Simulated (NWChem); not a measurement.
```json
[
 {"": "A", "SMILES": "[OH][Nb]([F])([F])([F])[F]", "formula": "NbHOF4", "geometry optimised at": "PBE-D3(BJ)/def2-SVP"},
 {"": "B", "SMILES": "[OH][Ga]([SH])[OH]", "formula": "GaH3SO2", "geometry optimised at": "PBE0/def2-SVP"},
 {"": "C", "SMILES": "[Al]([Br])([Br])[Br]", "formula": "AlBr3", "geometry optimised at": "B3LYP/6-31G* (spherical d)"},
 {"": "D", "SMILES": "[OH][GeH]", "formula": "GeH2O, singlet", "geometry optimised at": "PBE-D3(BJ)/def2-SVP"}
]
```

**Question.** Rank by dipole moment, lowest first, as NWChem gives it at PBE/def2-TZVP; def2 core potentials past Kr. Flexible species stand in one conformer each, which need not be the lowest.

**Answer.** C (0.00 D), D (1.08 D), B (2.37 D), A (3.41 D)
